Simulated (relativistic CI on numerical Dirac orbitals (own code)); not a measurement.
# Sensitivity of the levels of Hs15+ to α and to the nuclear radius

Calculated at this level of theory: Dirac-Coulomb-Breit CI, separate exchange-only KLI orbitals for each configuration, derivatives by finite differences, unscaled Slater integrals, QED left out (own radial code, finite nucleus).

Configuration list (outside the closed core [Rn]): 5f7.

With x = (α/α₀)² − 1 an excitation energy changes as ω = ω₀ + qx; K = 2q/ω₀ is the relative enhancement. Terms are leading LS components, so labels can repeat. The field-shift factor is F = δν/δ⟨r²⟩ for the transition from the lowest level.

Lowest level 5f7 8S°_7/2.

| Level | ω₀ (cm⁻¹) | q (cm⁻¹) | K | F (GHz/fm²) |
| --- | --- | --- | --- | --- |
| 5f7 8S°_7/2 | 27304.1 | 2701 | 0.198 | 5.59 |
| 5f7 6D°_5/2 | 46814.9 | 13030 | 0.557 | 12.7 |
| 5f7 4H°_9/2 | 49163.8 | 9274 | 0.377 | 11.7 |
| 5f7 6I°_7/2 | 53299.5 | 25410 | 0.954 | 18.4 |
| 5f7 4K°_17/2 | 55885.5 | 11770 | 0.421 | 13.8 |
| 5f7 6P°_3/2 | 58166.9 | 23440 | 0.806 | 18.5 |
| 5f7 6I°_11/2 | 59863.8 | 15430 | 0.515 | 15.8 |
| 5f7 6I°_13/2 | 63171.4 | 15810 | 0.501 | 16.5 |
| 5f7 6F°_9/2 | 65993.7 | 18850 | 0.571 | 18.1 |
| 5f7 6I°_15/2 | 67724.9 | 23810 | 0.703 | 20.2 |
| 5f7 4D°_7/2 | 70120.8 | 25650 | 0.731 | 21.3 |
| 5f7 6D°_5/2 | 73959.5 | 21610 | 0.584 | 20.5 |
| 5f7 6G°_11/2 | 76814.8 | 16210 | 0.422 | 18.8 |

At this charge energies of transitions that change n are usually good to better than 1 %, and those within a shell (Δn = 0) to a few per cent. Terms inside the open d or f shell come out 10 to 20 % too wide with unscaled integrals. Levels and lines within the n = 5 or 6 shells can be off by up to 10 % or somewhat more, and those that change n by about 2 %, since core polarisation is missing.
